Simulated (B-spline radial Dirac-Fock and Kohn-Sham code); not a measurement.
**X-ray emission lines of Es²⁺**

System: the Es²⁺ ion, configuration [Rn] 5f11, inside a Watson sphere of charge -2 and radius 1.6 Å (a model of the Madelung potential; inside it an electron's potential energy is raised by 18.0 eV).

Model: Dirac-Fock (average of configuration) total-energy differences with a finite nucleus, the Breit interaction including its frequency dependence, and self-energy and vacuum-polarisation corrections. Program: an atomic code on a B-spline grid. A line energy is the difference of two single-hole energies; the list is a selection of electric-dipole transitions between resolved j subshells. Correlation energy is missing from these numbers.

```csv
line,energy (keV),wavelength (Å)
K-N3,137.053,0.090465
K-N2,136.699,0.090698
K-M3,133.123,0.093135
K-M2,131.826,0.094051
K-L3,118.010,0.10506
K-L2,112.528,0.11018
L1-O3,26.524,0.46745
L2-O4,25.717,0.48211
L1-N3,25.452,0.48712
L1-N2,25.099,0.49399
L2-N4,24.831,0.49931
L2-N1,23.976,0.51712
```

Values without a named source are computed, but for edge energies of neutral atoms, which are taken from tables.
